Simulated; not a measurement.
Values are calculated unless marked as measured or tabulated.
Species: Fm3+. Configuration: [Rn] 5f11 (the NIST ground configuration). Code: a radial shooting solver on a logarithmic mesh with Libxc functionals. Model: Dirac Kohn-Sham, PBE, spin-unpolarised, spherical densities, point nucleus; open shells fill j = l - 1/2 first.

Normalised radial functions P(r) = r R(r) (large component), r in bohr:

```
   r/bohr * 5d5/2, o 6s1/2, + 5f7/2 (the largest magnitude, 1.3, reaches the edge; | marks zero, & curves that meet)
 0.002165                             &  o
  0.00291                             &  o
 0.003913                             &  o
 0.005219                             &  o
 0.007016                             &  o
 0.009433                             & o
  0.01258                             &*
  0.01692                           o +*
  0.02274                         o   + *
  0.03033                        o    +   *
  0.04078                         o   |+    *
  0.05483                             o+       *
  0.07313                             |  +o      *
  0.09832                             |    +o   *
   0.1322                             | o*    +
   0.1763                     * o     |          +
    0.237             *       o       |          +
   0.3187                   *         |o   +
   0.4251                        +    |       *   o
   0.5715             +               |       o                *
   0.7684        +           o        |                          *
    1.025       o +                   |                 *
    1.378         o    +              |      *
    1.852                  o +        | *
    2.471                         +o  *
    3.322                            &*
    4.466                             &
```

5d5/2: eigenvalue -160.50 eV, 2 radial nodes at r = 0.142, 0.379 bohr, <r> = 0.755 bohr, 90 % of the charge inside 1.10 bohr. 6s1/2: eigenvalue -88.919 eV, 5 radial nodes at r = 0.0131, 0.0551, 0.142, 0.311, 0.662 bohr, <r> = 1.24 bohr, 90 % of the charge inside 1.76 bohr. 5f7/2: eigenvalue -33.444 eV, 1 radial node at r = 0.373 bohr, <r> = 1.08 bohr, 90 % of the charge inside 1.72 bohr.

The calculation behind this needed 0.2 s (wall time) on one thread (processor not recorded).
